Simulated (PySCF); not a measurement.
# Am⁵⁷⁺: ionisation energy

Am⁵⁷⁺ [Kr] 4d2 (3F) → Am⁵⁸⁺ [Kr] 4d1 (2D), as a difference of total energies. All numbers are calculated (PySCF 2.14, scalar relativity by spin-free X2C-1e, in an uncontracted even-tempered set (18 s from 8.6 bohr⁻², ratio 2.5; 14 p from 11 bohr⁻², ratio 2.5; 8 d from 11 bohr⁻², ratio 2.5; 4 f from 45 bohr⁻², ratio 2.7; 3 g from 68 bohr⁻², ratio 2.7)). Correlated levels: outer shells: [Ar] 3d10 frozen; virtual orbitals above 40 to 60 times the deepest correlated orbital energy dropped. The calculations carry no spin-orbit coupling.

```csv
method,ionisation energy (eV)
UHF,3525.3
MP2 (outer shells),3524.9
SCS-MP2 (outer shells),3524.9
CCSD (outer shells),3524.9
CCSD(T) (outer shells),3524.9
```

Spin-orbit coupling is strong in these open shells (close to jj coupling). The scalar numbers leave it out and a first-order estimate fails, so it can dominate the gap to the real levels.

Breit and QED terms and the two-electron picture change are absent.

For comparison: 3563 ± 6 eV (theoretical estimate listed by NIST; NIST Atomic Spectra Database, ionization energies).
